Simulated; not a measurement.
Values are calculated unless marked as measured or tabulated.
Neutral tennessine, 117 electrons, occupied as [Rn] 5f14 6d10 7s2 7p5 (a chosen configuration; the ground configuration is not known). Level of theory: scalar-relativistic Kohn-Sham, PBEsol, spin-unpolarised, spherical densities, finite nucleus; Fermi nuclear charge, rms radius 6.13 fm (estimated from 0.836 A^(1/3) + 0.57 fm); hard spherical wall at 8 bohr (a radial shooting solver on a logarithmic mesh with Libxc functionals).

Unscreened Slater integrals over Kohn-Sham orbitals (cm^-1). Empty in this configuration: 7d.

| integral | value |
|---|---|
| F0(7p,7p) | 70176 |
| F2(7p,7p) | 38009 |
| F0(7p,7s) | 81591 |
| G1(7p,7s) | 38162 |
| F0(7p,6d) | 86204 |
| F2(7p,6d) | 28948 |
| G1(7p,6d) | 11365 |
| G3(7p,6d) | 9441.8 |
| F0(7p,6p) | 88702 |
| F2(7p,6p) | 21485 |
| G0(7p,6p) | 3124.0 |
| G2(7p,6p) | 4400.6 |
| F0(7p,7d) | 50980 |
| F2(7p,7d) | 22276 |
| G1(7p,7d) | 20762 |
| G3(7p,7d) | 13172 |
| F0(7s,7s) | 105650 |
| F0(7s,6d) | 119290 |
| G2(7s,6d) | 39235 |
| F0(7s,6p) | 126550 |
| G1(7s,6p) | 16424 |
| F0(7s,7d) | 53443 |
| G2(7s,7d) | 3641.2 |
| F0(6d,6d) | 146550 |
| F2(6d,6d) | 79007 |
| F4(6d,6d) | 53700 |
| F0(6d,6p) | 163990 |
| F2(6d,6p) | 83392 |
| G1(6d,6p) | 95553 |
| G3(6d,6p) | 60780 |
| F0(6d,7d) | 54462 |
| F2(6d,7d) | 9278.6 |
| F4(6d,7d) | 3392.0 |
| G0(6d,7d) | 1413.9 |
| G2(6d,7d) | 1839.6 |
| G4(6d,7d) | 1540.3 |
| F0(6p,6p) | 192450 |
| F2(6p,6p) | 105680 |
| F0(6p,7d) | 55119 |
| F2(6p,7d) | 6624.9 |
| G1(6p,7d) | 2574.9 |
| G3(6p,7d) | 1818.9 |
| F0(7d,7d) | 44239 |
| F2(7d,7d) | 25764 |
| F4(7d,7d) | 17762 |

Derived for the open shells (J is the average intra-shell exchange parameter used in DFT+U). 7p: J = F2/5 = 7602 cm^-1.

Cost: the run behind this took 0.18 s of wall time on one thread (processor not recorded).
